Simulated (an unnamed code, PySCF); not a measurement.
Al(F)2(OH)(SH2) (AlF₂H₃OS), SMILES S.[F][Al]([OH])[F] (of its parts, which are bonded in the computed structure), neutral, multiplicity 1.

Coordinates come from a PBE0-D3(BJ)/def2-SVP optimisation. The structure was generated by enumeration; whether it is a known compound was not checked. Other conformers were not sampled.

Vertical ionisation energy (IE) and electron affinity (EA) in eV. Rows of orbital energies are one-electron estimates. Where ΔSCF, EOM or ADC give a negative EA the extra electron is unbound and the value depends on the basis.

| level | IE | EA |
|---|---|---|
| −ε(HOMO), −ε(LUMO), ωB97X/def2-TZVP (PySCF) | 11.50 | -1.48 |
| −ε(HOMO), −ε(LUMO), PBE/def2-TZVP (PySCF) | 7.17 | 1.79 |
| ΔSCF, PBE0/def2-SVPD (unnamed code), final states of multiplicity 2 and 2 | ___ | ___ |
| ΔSCF, PBE/def2-SVPD (unnamed code), final states of multiplicity 2 and 2 | 10.88 | -0.25 |

### Question
Complete the blanks. (An estimate is asked for; the answer gives what the named calculation found.)

### Answer

- ΔSCF, PBE0/def2-SVPD (unnamed code), final states of multiplicity 2 and 2, IE: 11.49
- ΔSCF, PBE0/def2-SVPD (unnamed code), final states of multiplicity 2 and 2, EA: -0.44

### Question
What vertical singlet–triplet gap does ΔSCF give with PBE0/def2-SVPD (unnamed code) and with PBE/def2-SVPD (unnamed code)? (An estimate is asked for; the answer gives what the named calculation found.)

### Answer
6.81 and 6.44 eV (triplet above singlet where positive).
